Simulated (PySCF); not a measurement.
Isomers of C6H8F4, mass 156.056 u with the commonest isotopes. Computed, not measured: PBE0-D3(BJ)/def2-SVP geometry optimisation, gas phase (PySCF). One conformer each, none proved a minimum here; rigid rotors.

**Question.** Order these by rotational constant C, largest first.
A. `[CH3:1]/[C:2](=[CH:3]\[CH2:4][F:5])[CH2:6][C:7]([F:8])([F:9])[F:10]` with C2–C3–C4–F5 137°, C1–C2–C6–C7 73°
B. `[F:1][CH:2]([F:3])[C@@H:4]1[C@H:5]([F:6])[CH2:7][CH2:8][C@@H:9]1[F:10]` with F1–C2–C4–C5 -61°, C2–C4–C5–F6 -46°, C4–C5–C7–C8 22°, C5–C7–C8–C9 1°, C7–C8–C9–F10 93°
C. `[F:1][CH2:2]/[CH:3]=[CH:4]\[CH2:5][CH2:6][C:7]([F:8])([F:9])[F:10]` with F1–C2–C3–C4 -143°, C3–C4–C5–C6 -107°, C4–C5–C6–C7 66°
D. `[CH3:1][C@:2]1([F:3])[CH2:4][C@@H:5]([C:6]([F:7])([F:8])[F:9])[CH2:10]1` with C1–C2–C4–C5 -99°, C2–C4–C5–C6 -139°, C4–C5–C10–C2 18°, C1–C2–C10–C5 99°

**Answer.** B (893.0 MHz), D (734.5 MHz), C (642.9 MHz), A (542.7 MHz).

**Question.** Order these by rotational constant B, largest first.
A. `[F:1][CH:2]([F:3])[C@@H:4]1[C@H:5]([F:6])[CH2:7][CH2:8][C@@H:9]1[F:10]` with F1–C2–C4–C5 -61°, C2–C4–C5–F6 -46°, C4–C5–C7–C8 22°, C5–C7–C8–C9 1°, C7–C8–C9–F10 93°
B. `[CH3:1]/[C:2](=[CH:3]\[CH2:4][F:5])[CH2:6][C:7]([F:8])([F:9])[F:10]` with C2–C3–C4–F5 137°, C1–C2–C6–C7 73°
C. `[F:1][CH2:2]/[CH:3]=[CH:4]\[CH2:5][CH2:6][C:7]([F:8])([F:9])[F:10]` with F1–C2–C3–C4 -143°, C3–C4–C5–C6 -107°, C4–C5–C6–C7 66°
D. `[CH3:1][C@:2]1([F:3])[CH2:4][C@@H:5]([C:6]([F:7])([F:8])[F:9])[CH2:10]1` with C1–C2–C4–C5 -99°, C2–C4–C5–C6 -139°, C4–C5–C10–C2 18°, C1–C2–C10–C5 99°

**Answer.** A (1100 MHz), D (748.8 MHz), C (717.3 MHz), B (585.0 MHz).

**Question.** Order these by rotational constant A, largest first.
A. `[CH3:1][C@:2]1([F:3])[CH2:4][C@@H:5]([C:6]([F:7])([F:8])[F:9])[CH2:10]1` with C1–C2–C4–C5 -99°, C2–C4–C5–C6 -139°, C4–C5–C10–C2 18°, C1–C2–C10–C5 99°
B. `[F:1][CH:2]([F:3])[C@@H:4]1[C@H:5]([F:6])[CH2:7][CH2:8][C@@H:9]1[F:10]` with F1–C2–C4–C5 -61°, C2–C4–C5–F6 -46°, C4–C5–C7–C8 22°, C5–C7–C8–C9 1°, C7–C8–C9–F10 93°
C. `[F:1][CH2:2]/[CH:3]=[CH:4]\[CH2:5][CH2:6][C:7]([F:8])([F:9])[F:10]` with F1–C2–C3–C4 -143°, C3–C4–C5–C6 -107°, C4–C5–C6–C7 66°

**Answer.** A (2750 MHz), C (2283 MHz), B (1920 MHz).

```csv
SMILES,point group,Ia (u·Å²),Ib (u·Å²),Ic (u·Å²),κ,μa (D),μb (D),μc (D)
C[C@]1(F)C[C@@H](C(F)(F)F)C1,Cs,183.80,674.91,688.03,-0.99,1.31,1.99,0.02
FC/C=C\CCC(F)(F)F,C1,221.33,704.59,786.13,-0.91,1.55,2.31,0.52
FC(F)[C@@H]1[C@H](F)CC[C@@H]1F,Cs,263.20,459.31,565.92,-0.60,2.30,0.02,2.49
C/C(=C\CF)CC(F)(F)F,C1,183.70,863.85,931.30,-0.96,0.12,1.21,0.30
```

Run times: 4 timed runs behind this (PBE0-D3(BJ)/def2-SVP geometry optimisation; inputs of 18 atoms) took 1.7 to 5.4 min of wall time each, on one thread of Arm Neoverse N1 or Intel Xeon 6975P-C. The hosts were shared with other jobs.
